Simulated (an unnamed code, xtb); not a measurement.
One start relaxed at several levels (xtb for GFN2-xTB, else the unnamed code in def2-TZVP; the unnamed code runs restricted): Si(Me)4 (intended: SMILES C[Si](C)(C)C), reference geometry (rough xTB geometry).

```xyz
17

C      0.7357    -1.4284    -1.0308
Si     0.0030     0.0011     0.0007
C     -1.9017    -0.1309     0.0082
C      0.6458    -0.1084     1.7931
C      0.5214     1.6683    -0.7709
H      0.4605    -2.3954    -0.6201
H      1.8204    -1.3820    -1.0582
H      0.3826    -1.3971    -2.0574
H     -2.3517     0.6754     0.5802
H     -2.2309    -1.0672     0.4492
H     -2.3072    -0.0836    -0.9980
H      0.3524    -1.0432     2.2613
H      1.7298    -0.0502     1.8336
H      0.2538     0.6992     2.4044
H      1.6016     1.7777    -0.7922
H      0.1647     1.7580    -1.7929
H      0.1196     2.5069    -0.2100
```
Charge 0, spin multiplicity 1.

Bonds are judged by distance (1.2 times the sum of covalent radii, 1.32 for bridging hydrogen, 1.5 where pieces are held stiffly; atoms across a flat four-ring of two O, N, S or halogen bridges, and doubly bridged s-block atoms, are not joined).

| level | first stationary point | lowering from it (kcal/mol) | final structure | point group | C–Si bonds (Å) | C–H bonds (Å) | lowest mode (cm⁻¹) | rough cost (core-s, shared machine) |
|---|---|---|---|---|---|---|---|---|
| GFN2-xTB | minimum | 0.0 | same bonds | Td | 1.909 | 1.086 | 88 | - |
| PBE | minimum | 0.0 | same bonds | Td | 1.889 | 1.101 | 139 | 500 |
| PBE0 | minimum | 0.0 | same bonds | Td | … | … | … | 900 |

Task: Estimate the withheld PBE0 entries.

Result: 
- PBE0, C–Si bonds (Å): 1.878
- PBE0, C–H bonds (Å): 1.094
- PBE0, lowest mode (cm⁻¹): 142
